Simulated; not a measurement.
Basis sets compared for [Ni(MeOH)6]2+ (C₆H₂₄NiO₆²⁺). Total charge 2; triplet. Geometry PBE-D4/def2-SVP. The program on 2 threads of AMD EPYC 7R13 on a shared host and a share (18 GiB) of an NVIDIA H100 80GB HBM3; times are rough, and most runs start from earlier orbitals.

```xyz
37

Ni    0.1053    0.2530    0.1731
O    -1.6433   -0.2921   -0.8002
C    -1.7074   -0.5739   -2.2229
H    -2.4665    0.1634   -0.5372
H    -2.6689   -1.0693   -2.4596
H    -0.8800   -1.2678   -2.4517
H    -1.5980    0.3517   -2.8225
O     1.7224    0.7586    1.4086
C     2.7309   -0.1668    1.8883
H     2.1479    1.6191    1.2215
H     3.4824   -0.3961    1.1038
H     2.2043   -1.0896    2.1928
H     3.2472    0.2585    2.7717
O     0.9062    1.1498   -1.5196
C     1.7544    0.6234   -2.5695
H     1.0421    2.1140   -1.4395
H     1.5418    1.1416   -3.5254
H     1.5060   -0.4468   -2.6784
H     2.8285    0.7355   -2.3149
O    -0.6322   -0.5133    1.9543
C    -1.9441   -1.0208    2.2990
H    -0.1989   -0.1479    2.7504
H    -1.8617   -1.7559    3.1237
H    -2.3389   -1.5312    1.4028
H    -2.6298   -0.2009    2.5981
O     0.8819   -1.5779   -0.4120
C     0.3035   -2.8481   -0.0113
H     1.8542   -1.6718   -0.4306
H     0.7304   -3.6611   -0.6300
H    -0.7817   -2.7825   -0.2031
H     0.4831   -3.0513    1.0631
O    -0.5104    2.2145    0.5773
C    -1.5764    2.9147   -0.1127
H    -0.5168    2.4793    1.5186
H    -2.5758    2.6109    0.2631
H    -1.4833    2.6684   -1.1859
H    -1.4585    4.0087    0.0167
```

The 6-31G sets use Cartesian d functions. Single mean-field runs in def2-TZVP are fitted with def2-universal-jkfit.

| level | functions | energy (Eh) | HOMO (eV) | LUMO (eV) | wall time |
| --- | --- | --- | --- | --- | --- |
| HF/6-31G | 185 | -2196.3181 | -19.79 | -3.44 | 1.7 s |
| PBE-D4/def2-SVP | 319 | -2200.4716 | -12.99 | -11.00 | 2.9 s |
| PBE0-D4/def2-SVP | 319 | -2200.5482 | -15.60 | -8.72 | 3.8 s |

(1) Estimate the rows for HF/def2-TZVP, PBE-D4/def2-TZVP (with forces), PBE0-D4/def2-TZVP.

Answers

(1) 
| level | functions | energy (Eh) | HOMO (eV) | LUMO (eV) | wall time |
| --- | --- | --- | --- | --- | --- |
| HF/def2-TZVP | 561 | -2197.0696 | -19.98 | -4.12 | 2.5 s |
| PBE-D4/def2-TZVP (with forces) | 561 | -2201.4770 | -13.31 | -11.33 | 4.6 s |
| PBE0-D4/def2-TZVP | 561 | -2201.5323 | -15.68 | -8.99 | 4.1 s |
